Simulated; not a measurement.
One elementary step

Start structure (CH$_{9}$NSSi, closed shell), relaxed at PBE0-D4/def2-TZVP:

Si1  (-0.990, -0.310, 0.558)
S2  (0.087, -2.075, -0.032)
H3  (-2.031, -0.793, 1.512)
H4  (-1.698, 0.283, -0.604)
C5  (0.089, 0.942, 1.418)
H6  (1.914, 0.024, -1.842)
N7  (0.938, 0.296, -1.854)
H8  (-0.586, -2.888, 0.798)
H9  (0.891, 1.265, 0.754)
H10  (-0.502, 1.815, 1.709)
H11  (0.531, 0.508, 2.318)
H12  (0.469, -0.308, -2.518)
H13  (0.888, 1.240, -2.216)
(Å)

The step: CH₆SSi ([CH3][SiH2][SH]) + NH₃ → CH₇NSi ([CH3][SiH2][NH2]) + H₂S; bonds formed: Si1–N7, S2–H6; bonds broken: Si1–S2, H6–N7. Basis: def2-TZVPP and def2-QZVPP; cores frozen in the correlated methods. Extrapolation: Hartree–Fock as exp(−7.88 √X), correlation as X^−2.97. Energies below are by CCSD(T) at an estimated basis limit (MP2 extrapolated from triple and quadruple zeta, plus CCSD(T) − MP2 in triple zeta).

**Question.** What are the electronic barrier and the energy of the step, from the start structure to the end structure? (An estimate is asked for; the value comes from the calculation.)

**Answer.** The calculation gives: Barrier 1.077 eV; step energy 0.147 eV (uphill); reverse barrier, their difference, 0.930 eV. Barrier and step energy count from the start structure, the reverse barrier from the end structure.

The saddle point: One imaginary mode of 166i cm⁻¹.
```csv
pair,start (Å),saddle (Å),end (Å)
Si1–N7,3.15,1.87,1.74
S2–H6,3.32,1.93,1.36
Si1–S2,2.15,2.88,4.16
H6–N7,1.01,1.10,2.18
```

Zero-point energy (harmonic, PBE0-D4): ZPE is 2.716 eV at the start and 2.708 eV at the saddle, so the barrier goes from 1.077 to 1.070 eV.

T1 diagnostic: at most 0.011.

Labels in which every atom is bracketed show which atoms are joined, not bond orders.

For scale, one of the runs: CCSD(T)/def2-TZVPP, 272 basis functions, launched by `dft run in.yaml --threads 8 --pin off --events-out ev --progress --plain --max-ram 19148MiB`. Time: 26 s of wall clock on 8 CPU threads of an AMD EPYC 9R45; the host was shared. Peak host memory: 6.9 GiB.
